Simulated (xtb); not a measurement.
Intended: BrGe (SMILES [Ge][Br]), doublet, geometry from GFN2-xTB, GFN2-xTB with ALPB(water) in xtb.

Input for xtb:
```
$ xtb mol.xyz --gfn 2 --chrg 0 --uhf 1 --alpb water --json

# file mol.xyz
2
Ge   -0.00000000   -0.00000000   -1.22365226
Br    0.00000000    0.00000000    1.11876778
```

What the program printed (banner, timings and long lists left out):

```
########################################################################
[ERROR] Program stopped due to fatal error
-2- reading geometry input 'mol.xyz' failed
-1- Error: Atom number missmatch in xyz file
 --> mol.xyz:1:1
  |
1 | 2
  | ^ found 1 atoms in input
  |
########################################################################
```

Problem. What went wrong, and how is it mended?

Solution. The XYZ file lacks its comment line. The program stops before any SCF cycle: `-1- Error: Atom number missmatch in xyz file`. Mend: add the second line.
```diff
 2
+
```
The mended run converges to -6.03163 Eh.
